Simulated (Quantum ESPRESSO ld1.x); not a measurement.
All-electron atom: the uranium ion U59+ in [Ar] 3d10 4s2 4p3 (the NIST ground configuration). All-electron calculation, scalar-relativistic Kohn-Sham, LDA (Slater exchange, Perdew-Zunger correlation), spin-polarised, spherical densities, point nucleus; open shells are filled with parallel spins first. Program: ld1.x of Quantum ESPRESSO 7.5.

Normalised radial functions P(r) = r R(r), r in bohr:

```
   r/bohr * 3p up (the largest magnitude, 2.86, reaches the edge; | marks zero)
0.0005455                             *
0.0006151                             *
0.0006935                             *
0.0007757                             *
0.0008746                             *
0.0009861                             *
 0.001112                             *
 0.001254                             *
 0.001402                             *
 0.001581                             *
 0.001782                             |*
  0.00201                             |*
 0.002266                             |*
 0.002534                             |*
 0.002858                             |*
 0.003222                             |*
 0.003633                             | *
 0.004063                             | *
 0.004581                             | *
 0.005165                             |  *
 0.005824                             |  *
 0.006566                             |   *
 0.007345                             |   *
 0.008281                             |    *
 0.009337                             |     *
  0.01053                             |      *
  0.01187                             |       *
  0.01328                             |        *
  0.01497                             |          *
  0.01688                             |           *
  0.01903                             |            *
  0.02146                             |             *
    0.024                             |              *
  0.02706                             |               *
  0.03051                             |               *
   0.0344                             |               *
  0.03878                             |              *
  0.04338                             |            *
  0.04891                             |         *
  0.05515                             |     *
  0.06218                             | *
   0.0701                         *   |
  0.07841                    *        |
  0.08841              *              |
  0.09968         *                   |
   0.1124     *                       |
   0.1267  *                          |
   0.1417  *                          |
   0.1598   *                         |
   0.1802      *                      |
   0.2032          *                  |
   0.2272               *             |
   0.2562                   *         |
   0.2889                       *     |
   0.3257                         *   |
   0.3672                           * |
   0.4107                            *|
   0.4631                             *
   0.5222                             *
   0.5887                             *
   0.6638                             *
   0.7425                             *
   0.8371                             *
   0.9438                             *
```

3p up: eigenvalue -7744.7 eV, 1 radial node at r = 0.0644 bohr, <r> = 0.149 bohr, 90 % of the charge inside 0.222 bohr.

Run time: the run behind this took 0.76 s (wall time) on one thread (processor not recorded).
